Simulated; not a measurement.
`CO[Si](N)([SiH3])Cl` and `CO[Si](N)(O)[SiH3]` differ in one atom or group.

PBE0-D4/def2-TZVP geometries, multiplicity 1. Each molecule was computed in one conformer, which needn't be the lowest.

```tsv
property	`CO[Si](N)([SiH3])Cl`
HOMO–LUMO gap (ωB97M-V/def2-TZVPP) / eV	11.57
size of the dipole moment (PBE/def2-TZVPP) / D	2.32
HOMO–LUMO gap (B3LYP/def2-TZVPP) / eV	7.31
HOMO energy (PBE0/def2-TZVPP) / eV	-7.56
LUMO energy (PBE0/def2-TZVPP) / eV	0.16
HOMO–LUMO gap (PBE/def2-TZVPP) / eV	5.57
```

Task: What does the change do to each property? (An estimate is asked.)

Result: The calculation gave: 
```json
{"property": "HOMO–LUMO gap (ωB97M-V/def2-TZVPP) / eV", "`CO[Si](N)(O)[SiH3]`": "11.51", "shift": "-0.06"}
{"property": "size of the dipole moment (PBE/def2-TZVPP) / D", "`CO[Si](N)(O)[SiH3]`": "1.47", "shift": "-0.85"}
{"property": "HOMO–LUMO gap (B3LYP/def2-TZVPP) / eV", "`CO[Si](N)(O)[SiH3]`": "7.29", "shift": "-0.02"}
{"property": "HOMO energy (PBE0/def2-TZVPP) / eV", "`CO[Si](N)(O)[SiH3]`": "-7.26", "shift": "0.30"}
{"property": "LUMO energy (PBE0/def2-TZVPP) / eV", "`CO[Si](N)(O)[SiH3]`": "0.45", "shift": "0.29"}
{"property": "HOMO–LUMO gap (PBE/def2-TZVPP) / eV", "`CO[Si](N)(O)[SiH3]`": "5.58", "shift": "0.01"}
```

Dipoles are sizes alone; their direction can turn.

B3LYP here is the variant with VWN-RPA as its local correlation; programs differ in this.

Positive LUMOs are unbound, so they and the gaps depend on the basis.

Wall-clock times of runs on species here (14 to 15 atoms): PBE0-D4/def2-TZVPP single point (2 runs), 1.8 to 8 s each; wB97M-V/def2-TZVPP single point (2 runs), 3.4 to 18 s each; PBE0-D4/def2-TZVP relaxation (2 runs), 27 to 68 s each. They ran on one NVIDIA H100 GPU, with 2 threads of AMD EPYC 7R13. The hosts and some GPUs were shared with other jobs. The program was a development build.
